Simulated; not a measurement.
Values are calculated unless marked as measured or tabulated.
The hassium ion Hs2+, 106 electrons, occupied as [Rn] 5f14 6d5 7s1.

Code: a radial shooting solver on a logarithmic mesh with Libxc functionals. Model: non-relativistic Kohn-Sham, PBE, spin-polarised, spherical densities, point nucleus; open shells are filled with parallel spins first (spin-orbit coupling, left out, can overturn this in heavy ions); relativity is left out, which matters for an element this heavy.

Energy parts (hartree):
part                       energy
total                 -37558.3332
kinetic                37552.0028
electron-nucleus      -89002.3590
Hartree                14458.0992
exchange-correlation    -566.0761

Orbitals (lengths in bohr, moments of r in powers of bohr; r(90%) holds 90 % of the orbital's charge):
\begin{tabular}{lrrrrrr}
orbital & occ. & eigenvalue (hartree) & <r> & <1/r> & <r^4> & r(90%) \\ \hline
1s up & 1 & -5151.138 & 0.01399 & 107.4 & 1.716e-07 & 0.0248 \\
1s down & 1 & -5151.138 & 0.01399 & 107.4 & 1.716e-07 & 0.0248 \\
2s up & 1 & -923.6072 & 0.05819 & 25.65 & 0.00002616 & 0.0890 \\
2s down & 1 & -923.5998 & 0.05819 & 25.65 & 0.00002616 & 0.0890 \\
2p up & 3 & -898.3919 & 0.04898 & 25.71 & 0.00001607 & 0.0788 \\
2p down & 3 & -898.3862 & 0.04898 & 25.71 & 0.00001607 & 0.0788 \\
3s up & 1 & -246.0237 & 0.1431 & 10.25 & 0.0008005 & 0.208 \\
3s down & 1 & -246.0209 & 0.1431 & 10.25 & 0.0008005 & 0.208 \\
3p up & 3 & -233.2394 & 0.1352 & 10.22 & 0.0006832 & 0.201 \\
3p down & 3 & -233.2368 & 0.1352 & 10.22 & 0.0006832 & 0.201 \\
3d up & 5 & -209.3413 & 0.1164 & 10.19 & 0.0004215 & 0.179 \\
3d down & 5 & -209.3369 & 0.1164 & 10.19 & 0.0004215 & 0.179 \\
4s up & 1 & -68.19392 & 0.2970 & 4.792 & 0.01378 & 0.421 \\
4s down & 1 & -68.18968 & 0.2970 & 4.792 & 0.01377 & 0.421 \\
4p up & 3 & -61.95657 & 0.2941 & 4.725 & 0.01370 & 0.421 \\
4p down & 3 & -61.95195 & 0.2941 & 4.725 & 0.01370 & 0.421 \\
4d up & 5 & -50.23925 & 0.2857 & 4.598 & 0.01311 & 0.419 \\
4d down & 5 & -50.23358 & 0.2857 & 4.598 & 0.01311 & 0.419 \\
4f up & 7 & -33.75122 & 0.2646 & 4.413 & 0.01087 & 0.401 \\
4f down & 7 & -33.74586 & 0.2646 & 4.413 & 0.01087 & 0.401 \\
5s up & 1 & -16.44585 & 0.5867 & 2.338 & 0.2043 & 0.823 \\
5s down & 1 & -16.43571 & 0.5868 & 2.337 & 0.2042 & 0.823 \\
5p up & 3 & -13.77395 & 0.6026 & 2.253 & 0.2328 & 0.852 \\
5p down & 3 & -13.76391 & 0.6025 & 2.253 & 0.2325 & 0.852 \\
5d up & 5 & -8.94799 & 0.6420 & 2.070 & 0.3197 & 0.925 \\
5d down & 5 & -8.93701 & 0.6417 & 2.071 & 0.3181 & 0.924 \\
5f up & 7 & -2.90575 & 0.7639 & 1.697 & 0.7950 & 1.16 \\
5f down & 7 & -2.88485 & 0.7594 & 1.704 & 0.7650 & 1.15 \\
6s up & 1 & -3.05402 & 1.270 & 1.020 & 4.566 & 1.79 \\
6s down & 1 & -2.95925 & 1.259 & 1.032 & 4.412 & 1.78 \\
6p up & 3 & -2.23078 & 1.390 & 0.9251 & 6.797 & 1.98 \\
6p down & 3 & -2.12176 & 1.377 & 0.9371 & 6.585 & 1.97 \\
6d up & 5 & -0.98534 & 1.815 & 0.6989 & 22.57 & 2.69 \\
6d down & 0 & -0.85578 & 1.818 & 0.7019 & 23.35 & 2.71 \\
7s up & 1 & -0.69621 & 3.018 & 0.4141 & 147.0 & 4.29 \\
\end{tabular}

The highest occupied level is 7s up at -18.945 eV. The configuration is held as typed, so some empty levels lie below it. Virial ratio -V/T = 2.00017. The spin density at the nucleus is 22.19 e/bohr^3 (1s 0.00, 2s -0.15, 3s -0.21, 4s 0.00, 5s 0.54, 6s -5.63, 7s 27.63). Spin moment in Bohr magnetons: 6. Summed over all electrons, <r^2> = 65.88 bohr^2, which gives a Langevin (diamagnetic) susceptibility term of -52.2 x 10^-6 cm^3/mol. The density falls to 0.001 e/bohr^3 at r = 4.16 bohr.

Timing: the calculation behind this took 0.45 s of wall time on one thread (processor not recorded).
